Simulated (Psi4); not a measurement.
Internal rotation in C₇H₆OSe, SMILES O=Cc1cccc([SeH])c1. Scanned: dihedral O1–C2–C3–C4; all other coordinates were relaxed at GFN2-xTB. Points at φ and −φ are mirror images.

Geometry of the scan point at 135° (Å):
```
15

O      2.3253    -2.2033     0.0056
C      2.2380    -1.0232     0.2131
C      1.0042    -0.2281     0.0609
C      0.6436     0.6896     1.0450
C     -0.5632     1.3596     0.9512
C     -1.4074     1.1296    -0.1201
C     -1.0543     0.2055    -1.0977
Se    -2.2579    -0.0851    -2.5566
C      0.1402    -0.4890    -0.9977
H      3.0930    -0.4469     0.6227
H      1.3062     0.8691     1.8786
H     -0.8497     2.0660     1.7157
H     -2.3465     1.6603    -0.2001
H     -1.4464    -1.1087    -3.1757
H      0.4221    -1.2267    -1.7365
```

Computed with Psi4 1.11 with PBE-D3(BJ)/def2-SVP // GFN2-xTB.

Scanned values (°): -165, -150, -135, -120, -105, -90, -75, -60, -45, -30, -15, 0, 15, 30, 45, 60, 75, 90, 105, 120, 135, 150, 165, 180.

**Question.** Locate the minima and the barriers on this grid.

**Answer.** Lower than their neighbours: 0° (0.6 mEh), 180° (0.0 mEh). Higher than their neighbours: -90° (16.9 mEh), 90° (16.9 mEh). The whole profile spans 16.9 mEh.
